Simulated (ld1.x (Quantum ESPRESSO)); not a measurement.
## Logarithmic derivatives: hafnium, TM

ld1.x (Quantum ESPRESSO) 7.5 input, shortened:

```
&input
   title='Hf', zed=72., rel=1, dft='PBE', iswitch=3,
   config='[Xe] 4f14 5d2 6s2 6p0'
 /
 &inputp
   pseudotype=2, tm=.true., lloc=2,
   nlcc=.false.
 /
3
6S  1  0   2.00   0.00  2.60  2.60  0.0
6P  2  1   0.00   0.00  3.00  3.00  0.0
5D  3  2   2.00   0.00  2.50  2.50  0.0
 &test
   configts(1)='5d2 6s2 6p0'
 /
```

The phase is arctan(r·u′/u) with u = r·R(r), unwrapped; energies in Ry, scanned from -2 to 5 Ry. A pole is an energy at which the radial function vanishes at the test radius. The pseudo phase is shifted by a multiple of π to meet the all-electron one at the reference energy, and phase errors are pseudo minus all-electron; the curves can meet again beyond the range given. Levels narrower than the energy grid can be missing from the lists of poles. Where the grid stepped over a known ghost or core level, its pole and its step of π were put in at the level’s energy.

```json
{"channel": "s", "radius (bohr)": "3.25", "reference energy (Ry)": "-0.38", "poles, all-electron": "0.90", "poles, pseudo": "0.87, 4.90", "unbroken range about the reference energy with phases within 0.05 rad": "below 2.1", "phase error 1 Ry above the reference energy (rad)": "-0.004"}
{"channel": "p", "radius (bohr)": "3.25", "reference energy (Ry)": "-0.10", "poles, all-electron": "2.03", "poles, pseudo": "-0.22, 2.15", "unbroken range about the reference energy with phases within 0.05 rad": "-0.2 to 0.2", "phase error 1 Ry above the reference energy (rad)": "+0.042"}
{"channel": "d", "radius (bohr)": "3.25", "reference energy (Ry)": "-0.20", "poles, all-electron": "0.15, 4.09", "poles, pseudo": "0.16, 4.10", "unbroken range about the reference energy with phases within 0.05 rad": "the whole range", "phase error 1 Ry above the reference energy (rad)": "+0.002"}
```

Note: ghost states, extra bound levels that the all-electron valence spectrum of the same l lacks: s at -33.4 eV, p at -2.98 eV. A true bound ghost makes a file unfit for plane-wave use.

Phases in the s channel:

```csv
E (Ry),all-electron,pseudo
-2.00,1.293,1.296
-1.76,1.262,1.263
-1.52,1.218,1.218
-1.28,1.151,1.152
-1.04,1.040,1.040
-0.80,0.819,0.819
-0.56,0.286,0.286
-0.32,-0.613,-0.613
-0.08,-1.122,-1.123
0.16,-1.337,-1.338
0.40,-1.448,-1.451
0.64,-1.518,-1.522
0.88,-1.568,-1.573
1.12,-1.608,-1.616
1.36,-1.643,-1.655
1.60,-1.676,-1.695
1.84,-1.712,-1.741
2.08,-1.752,-1.801
2.32,-1.801,-1.892
2.56,-1.869,-2.061
2.80,-1.974,-2.489
3.04,-2.160,-3.516
3.28,-2.559,-4.176
3.52,-3.330,-4.410
3.76,-3.965,-4.521
4.00,-4.256,-4.587
4.24,-4.400,-4.631
4.48,-4.483,-4.666
4.72,-4.538,-4.694
4.96,-4.578,-4.719
```

The calculation behind this took 1.9 s of wall time on one thread (processor not recorded).
